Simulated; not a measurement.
Md LXXVIII, configuration [Ar] 3d6. Method: scalar-relativistic Kohn-Sham, PBEsol, spin-polarised, spherical densities, finite nucleus; open shells are filled with parallel spins first (spin-orbit coupling, left out, can overturn this in heavy ions); Fermi nuclear charge, rms radius 5.89 fm (estimated from 0.836 A^(1/3) + 0.57 fm); computed with a radial shooting solver on a logarithmic mesh with Libxc functionals.

Unscreened Slater integrals over Kohn-Sham orbitals (hartree). They are taken over the spin-up orbitals.

integral    value
F0(3d,3d)  7.7752
F2(3d,3d)  4.0143
F4(3d,3d)  2.5959
F0(3d,3p)  7.2708
F2(3d,3p)  3.4887
G1(3d,3p)  3.7463
G3(3d,3p)  2.5040
F0(3d,3s)  7.4264
G2(3d,3s)  3.1578
F0(3p,3p)  6.9923
F2(3p,3p)  3.4693
F0(3p,3s)  7.1055
G1(3p,3s)  4.6239
F0(3s,3s)  7.2418

Derived for the open shells (J is the average intra-shell exchange parameter used in DFT+U). 3d: Racah B = F2/49 - 5 F4/441 = 0.05249 hartree, C = 35 F4/441 = 0.2060 hartree, C/B = 3.92, F4/F2 = 0.647, J = (F2 + F4)/14 = 0.4722 hartree.

The run behind this took 0.13 s of wall time on one thread (processor not recorded).
